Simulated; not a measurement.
Species: Fm II. Configuration: [Xe] 4f14 5d10 5f13 6s1 6p6 7s1 (not the ground configuration).

All-electron calculation, non-relativistic Kohn-Sham, RPBE, spin-polarised, spherical densities, point nucleus; open shells are filled with parallel spins first (spin-orbit coupling, left out, can overturn this in heavy ions); relativity is left out, which matters for an element this heavy. Program: a radial shooting solver on a logarithmic mesh with Libxc functionals.

Energy parts (eV):
| part | energy |
|---|---|
| total | -851363.62 |
| kinetic | 851205.81 |
| electron-nucleus | -2020313.89 |
| Hartree | 331363.09 |
| exchange-correlation | -13618.62 |

Orbitals (lengths in bohr, moments of r in powers of bohr; r(90%) holds 90 % of the orbital's charge):
orbital,occ.,eigenvalue (eV),<r^2>,r(90%)
1s up,1,-119456.4,0.0003050,0.0268
1s down,1,-119456.3,0.0003050,0.0268
2s up,1,-21068.79,0.004654,0.0965
2s down,1,-21068.74,0.004654,0.0965
2p up,3,-20441.95,0.003409,0.0855
2p down,3,-20441.90,0.003409,0.0855
3s up,1,-5451.334,0.02768,0.227
3s down,1,-5451.114,0.02768,0.227
3p up,3,-5139.055,0.02515,0.219
3p down,3,-5138.849,0.02515,0.219
3d up,5,-4555.976,0.01887,0.196
3d down,5,-4555.817,0.01887,0.196
4s up,1,-1431.102,0.1207,0.465
4s down,1,-1430.977,0.1207,0.465
4p up,3,-1282.577,0.1201,0.468
4p down,3,-1282.446,0.1201,0.467
4d up,5,-1004.582,0.1167,0.469
4d down,5,-1004.436,0.1167,0.469
4f up,7,-615.8051,0.1044,0.459
4f down,7,-615.6088,0.1044,0.459
5s up,1,-312.1647,0.4906,0.933
5s down,1,-311.4859,0.4902,0.932
5p up,3,-251.6679,0.5284,0.974
5p down,3,-250.9642,0.5278,0.973
5d up,5,-144.3174,0.6379,1.09
5d down,5,-143.5390,0.6365,1.09
6s up,1,-44.9466,2.615,2.18
6s down,0,-43.7195,2.633,2.19
6p up,3,-28.8812,3.392,2.52
6p down,3,-27.7650,3.437,2.54
5f up,7,-18.4823,1.328,1.66
5f down,6,-17.4757,1.327,1.66
7s up,1,-8.0846,19.57,6.03
6d up,0,-7.7980,9.502,4.46
6d down,0,-7.0291,9.388,4.40
7p up,0,-5.5031,29.48,7.45

The highest occupied level is 7s up at -8.085 eV. The configuration is held as typed, so some empty levels lie below it. The electron density at the nucleus is 7.238e+05 e/bohr^3. The spin density at the nucleus is 116.3 e/bohr^3 (1s 0.2, 2s 0.0, 3s -0.1, 4s 0.0, 5s -0.5, 6s 105.7, 7s 11.0). Virial ratio -V/T = 2.00019. Spin moment in Bohr magnetons: 3.

Run time: the run behind this took 0.4 s (wall time) on one thread (processor not recorded).
